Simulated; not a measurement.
Consider the substitution at a C–Si bond: `O[SiH2]C[SiH](O)Cl` + HCl → `O[SiH](Cl)CCl` + `O[SiH3]`.

Program: an electronic-structure code. Geometries: PBE0-D4/def2-TZVP. ΔE: electronic, gas phase. CCSD(T)/CBS adds triple-zeta CCSD(T) − MP2 to the extrapolated MP2 energy (def2 sets, frozen cores). This one scheme is used for every species. DFT in def2-TZVPP. B3LYP here is the variant with VWN-RPA as its local correlation; programs differ in this. Each species was taken in one conformer, which may not be the lowest.

`O[SiH2]C[SiH](O)Cl`:

```xyz
13

O     0.590    0.608   -1.662
Si    1.154   -0.628   -0.699
C     0.462   -0.285    0.992
Si   -1.300    0.314    0.971
O    -1.445    1.657    0.063
Cl   -2.447   -1.232    0.218
H     0.802    0.584   -2.596
H     2.643   -0.621   -0.699
H     0.693   -1.939   -1.224
H     1.071    0.484    1.481
H     0.533   -1.197    1.593
H    -1.839    0.629    2.309
H    -0.917    1.628   -0.747
```

HCl:

Cartesian coordinates in Å:
```
Cl -0.200 -0.588 0.151
H 0.200 0.588 -0.151
```

`O[SiH](Cl)CCl`:

```xyz
9

O     0.537    1.215   -1.287
Si    0.812    0.212   -0.035
Cl    1.787   -1.493   -0.622
C    -0.806   -0.315    0.755
Cl   -1.911   -0.888   -0.528
H    -0.121    0.933   -1.927
H     1.674    0.937    0.919
H    -1.293    0.524    1.254
H    -0.678   -1.126    1.471
```

`O[SiH3]`:

Cartesian coordinates in Å:
```
O -1.270 -0.173 0.012
Si 0.335 0.196 0.077
H -1.523 -0.996 -0.406
H 1.104 -0.829 0.836
H 0.424 1.503 0.765
H 0.930 0.299 -1.284
```

```tsv
level	ΔE (kJ/mol)	difference from CCSD(T)/CBS
PBE-D4	102.7	-2.5
PBE0-D4	106.3	1.1
B3LYP-D4	101.6	-3.6
ωB97M-V	106.2	1.0
r2SCAN	104.6	-0.6
MP2/def2-TZVPP	109.7	4.5
SCS-MP2/def2-TZVPP	101.2	-4.0
CCSD/def2-TZVPP	105.5	0.3
CCSD(T)/def2-TZVPP	106.9	1.7
MP2/CBS(def2)	108.0	2.8
CCSD(T)/CBS	105.2	0
```

Largest T1 diagnostic among the species: 0.011.

From PBE to PBE0 (25 % exact exchange), in def2-TZVPP and without D4, ΔE moves by +4.2 kJ/mol. In def2-TZVPP, CCSD(T) changes the Hartree–Fock value by +19.6 kJ/mol (the triples alone add +1.3 kJ/mol) and MP2 changes it by +22.4 kJ/mol.

CCSD(T)/CBS has its own doubt, a few kJ/mol and more with outer-core shells, so smaller differences from it don't rank the levels.

Wall-clock times of runs on species here (2 to 13 atoms): B97M-V/def2-TZVPP single point (2 runs), 0.7 to 3.5 s each on 2 threads; PBE0-D4/def2-TZVPP single point (4 runs), 0.2 to 8 s each on 2 to 4 threads, plus one NVIDIA H100 GPU for one of the runs; wB97M-V/def2-TZVPP single point (4 runs), 0.8 to 19 s each on 2 to 4 threads, plus one NVIDIA H100 GPU for one of the runs; PBE0-D4/def2-TZVP relaxation (4 runs), 0.65 to 55 s each on 2 to 4 threads, plus one NVIDIA H100 GPU for one of the runs. They ran on AMD EPYC 7R13 or Arm Neoverse N1 (where recorded). Some hosts and some GPUs were shared with other jobs. The program was a development build.
